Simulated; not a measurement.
OTe (SMILES O=[Te]), triplet, at a GFN2-xTB geometry (core potentials on Te).

The input:
Input:
```yaml
crystal:
  periodic: [false, false, false]
  atoms:
    - {symbol: O, position_ang: [-0.00000000, -0.00000000, -1.56412833]}
    - {symbol: Te, position_ang: [0.00000000, 0.00000000, 0.24063513]}
basis:
  gaussian:
    orbitals: def2-TZVPD
hamiltonian:
  xc: r2scan
magnetization: {spin_polarized: true, initial_magnetization: 2}
```

Problem. What does this run give for the <S^2>, total energy, number of basis functions?

Solution. 
| Property | Result |
|---|---|
| <S^2> | 2.013 |
| total energy | -686.614119 Ry |
| number of basis functions | 99 |
